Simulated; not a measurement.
All-electron atom: the neptunium ion Np21+ in [Xe] 4f14 5d4. Method: non-relativistic Kohn-Sham, TPSS, spin-polarised, spherical densities, point nucleus; open shells are filled with parallel spins first (spin-orbit coupling, left out, can overturn this in heavy ions); meta-GGA in the generalised Kohn-Sham scheme; relativity is left out, which matters for an element this heavy; computed with a radial shooting solver on a logarithmic mesh with Libxc functionals.

Normalised radial functions P(r) = r R(r), r in bohr:

```
   r/bohr * 5s up, o 5p down (the largest magnitude, 1.49, reaches the edge; | marks zero, & curves that meet)
0.0009424                             o*
 0.001088                             o*
 0.001247                             o *
  0.00144                             o *
  0.00165                             o *
 0.001905                             o *
 0.002183                             o  *
 0.002521                             o  *
 0.002888                             o  *
 0.003336                             o   *
 0.003821                             o   *
 0.004413                             |o  *
 0.005056                             |o  *
 0.005839                             |o   *
  0.00669                             |o   *
 0.007726                             | o  *
 0.008852                             | o  *
  0.01022                             |  o *
  0.01181                             |  o*
  0.01353                             |   &
  0.01562                             |  * o
   0.0179                             | *  o
  0.02067                             *     o
  0.02368                           * |      o
  0.02735                         *   |       o
  0.03133                        *    |       o
  0.03618                      *      |       o
  0.04146                     *       |      o
  0.04788                     *       |     o
  0.05485                      *      |   o
  0.06335                        *    |o
  0.07258                          o *|
  0.08382                       o     |  *
  0.09603                    o        |      *
   0.1109                  o          |         *
   0.1271                  o          |          *
   0.1467                     o       |         *
   0.1681                          o  |    *
   0.1942                           * |   o
   0.2242                    *        |         o
   0.2569               *             |              o
   0.2967             *               |               o
   0.3399                *            |           o
   0.3925                         *   |   o
   0.4497                        o    |     *
   0.5194             o               |                *
    0.595      o                      |                       *
   0.6872   o                         |                          *
   0.7873    o                        |                        *
   0.9093         o                   |                  *
    1.042               o             |            *
    1.203                     o       |      *
    1.378                         o   |  *
    1.592                           o |*
    1.824                            o*
    2.106                             &
    2.413                             &
    2.787                             &
    3.193                             &
    3.687                             &
```

5s up: eigenvalue -672.55 eV, 4 radial nodes at r = 0.0206, 0.0763, 0.188, 0.417 bohr, <r> = 0.706 bohr, 90 % of the charge inside 0.983 bohr. 5p down: eigenvalue -611.74 eV, 3 radial nodes at r = 0.0651, 0.180, 0.418 bohr, <r> = 0.725 bohr, 90 % of the charge inside 1.02 bohr.

The run behind this took 0.24 s of wall time on one thread (processor not recorded).
